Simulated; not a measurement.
The numbers below are computed, except where a source is named.
A nucleus of charge 116.4 with 116 electrons, configuration [Rn] 5f14 6d10 7s2 7p4.

Level of theory: scalar-relativistic Kohn-Sham, r2SCAN, spin-polarised, spherical densities, finite nucleus; open shells are filled with parallel spins first (spin-orbit coupling, left out, can overturn this in heavy ions); meta-GGA in the generalised Kohn-Sham scheme; Fermi nuclear charge, rms radius 6.12 fm (estimated from 0.836 A^(1/3) + 0.57 fm) (a radial shooting solver on a logarithmic mesh with Libxc functionals).

Energy parts (hartree):
total: -52146.5877
kinetic: 71676.1229
electron-nucleus: -141325.3937
Hartree: 18237.3311
exchange-correlation: -734.6481

Orbitals (lengths in bohr, moments of r in powers of bohr; r(max) is where P^2 peaks; r(90%) holds 90 % of the orbital's charge):
| orbital | occ. | eigenvalue (hartree) | <r^4> | r(max) | r(90%) | <1/r> |
|---|---|---|---|---|---|---|
| 1s up | 1 | -7875.612 | 4.802e-08 | 0.004693 | 0.0175 | 208.5 |
| 1s down | 1 | -7875.611 | 4.802e-08 | 0.004693 | 0.0175 | 208.5 |
| 2s up | 1 | -1638.268 | 5.667e-06 | 0.03161 | 0.0607 | 49.19 |
| 2s down | 1 | -1638.267 | 5.667e-06 | 0.03161 | 0.0607 | 49.19 |
| 2p up | 3 | -1192.963 | 7.569e-06 | 0.03017 | 0.0651 | 33.13 |
| 2p down | 3 | -1192.963 | 7.569e-06 | 0.03017 | 0.0651 | 33.13 |
| 3s up | 1 | -444.5726 | 0.0002041 | 0.09238 | 0.148 | 17.29 |
| 3s down | 1 | -444.5721 | 0.0002041 | 0.09238 | 0.148 | 17.29 |
| 3p up | 3 | -326.2504 | 0.0003265 | 0.1024 | 0.167 | 13.00 |
| 3p down | 3 | -326.2500 | 0.0003265 | 0.1024 | 0.167 | 13.00 |
| 3d up | 5 | -260.2241 | 0.0002686 | 0.08539 | 0.160 | 11.58 |
| 3d down | 5 | -260.2237 | 0.0002686 | 0.08539 | 0.160 | 11.58 |
| 4s up | 1 | -130.3643 | 0.003785 | 0.2053 | 0.305 | 7.512 |
| 4s down | 1 | -130.3635 | 0.003785 | 0.2053 | 0.305 | 7.512 |
| 4p up | 3 | -92.10666 | 0.006507 | 0.2333 | 0.350 | 5.947 |
| 4p down | 3 | -92.10597 | 0.006507 | 0.2333 | 0.350 | 5.947 |
| 4d up | 5 | -66.93803 | 0.007974 | 0.2366 | 0.370 | 5.287 |
| 4d down | 5 | -66.93727 | 0.007974 | 0.2366 | 0.370 | 5.287 |
| 4f up | 7 | -44.39506 | 0.007081 | 0.1990 | 0.361 | 4.906 |
| 4f down | 7 | -44.39431 | 0.007081 | 0.1990 | 0.361 | 4.906 |
| 5s up | 1 | -35.59169 | 0.05369 | 0.4082 | 0.590 | 3.554 |
| 5s down | 1 | -35.58954 | 0.05369 | 0.4082 | 0.590 | 3.554 |
| 5p up | 3 | -22.82102 | 0.1015 | 0.4725 | 0.692 | 2.855 |
| 5p down | 3 | -22.81943 | 0.1015 | 0.4726 | 0.692 | 2.855 |
| 5d up | 5 | -13.48508 | 0.1689 | 0.5179 | 0.788 | 2.450 |
| 5d down | 5 | -13.48329 | 0.1689 | 0.5179 | 0.788 | 2.451 |
| 6s up | 1 | -7.44398 | 0.8406 | 0.7951 | 1.17 | 1.664 |
| 6s down | 1 | -7.43908 | 0.8420 | 0.7951 | 1.17 | 1.664 |
| 5f up | 7 | -5.01778 | 0.3463 | 0.5611 | 0.945 | 2.039 |
| 5f down | 7 | -5.01528 | 0.3462 | 0.5610 | 0.945 | 2.039 |
| 6p up | 3 | -3.78595 | 2.099 | 0.9665 | 1.47 | 1.273 |
| 6p down | 3 | -3.78417 | 2.093 | 0.9669 | 1.47 | 1.272 |
| 6d up | 5 | -1.18488 | 7.621 | 1.199 | 2.04 | 0.9362 |
| 6d down | 5 | -1.17742 | 7.184 | 1.198 | 2.01 | 0.9426 |
| 7s up | 1 | -0.98776 | 26.40 | 1.723 | 2.79 | 0.6695 |
| 7s down | 1 | -0.94708 | 24.11 | 1.703 | 2.72 | 0.6857 |
| 7p up | 3 | -0.33668 | 129.3 | 2.420 | 4.16 | 0.4417 |
| 7p down | 1 | -0.27140 | 151.9 | 2.416 | 4.33 | 0.4354 |

The highest occupied level is 7p down at -7.385 eV. Summed over all electrons, <r^2> = 90.12 bohr^2, which gives a Langevin (diamagnetic) susceptibility term of -71.4 x 10^-6 cm^3/mol. The electron density at the nucleus is 6.15e+07 e/bohr^3 (large components only). The density falls to 0.001 e/bohr^3 at r = 4.72 bohr. Spin moment in Bohr magnetons: 2. The spin density at the nucleus is -266.5 e/bohr^3 (1s -7.1, 2s 4.6, 3s 3.7, 4s 1.9, 5s 3.1, 6s 6.3, 7s -279.0).

Time and hardware: the calculation behind this took 0.35 s on one thread (processor not recorded).
